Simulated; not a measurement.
Ra, 88 electrons, occupied as [Rn] 7s2 (the NIST ground configuration). Method: non-relativistic Kohn-Sham, TPSS, spin-polarised, spherical densities, point nucleus; meta-GGA in the generalised Kohn-Sham scheme; relativity is left out, which matters for an element this heavy; computed with a radial shooting solver on a logarithmic mesh with Libxc functionals.

Unscreened Slater integrals over Kohn-Sham orbitals (hartree). They are taken over the spin-up orbitals.

F0(7s,7s): 0.17002
F0(7s,6p): 0.21088
G1(7s,6p): 0.012986
F0(7s,6s): 0.21319
G0(7s,6s): 0.0073073
F0(6p,6p): 0.42064
F2(6p,6p): 0.23073
F0(6p,6s): 0.44560
G1(6p,6s): 0.30450
F0(6s,6s): 0.47707

The calculation behind this took 0.22 s on one thread (processor not recorded).
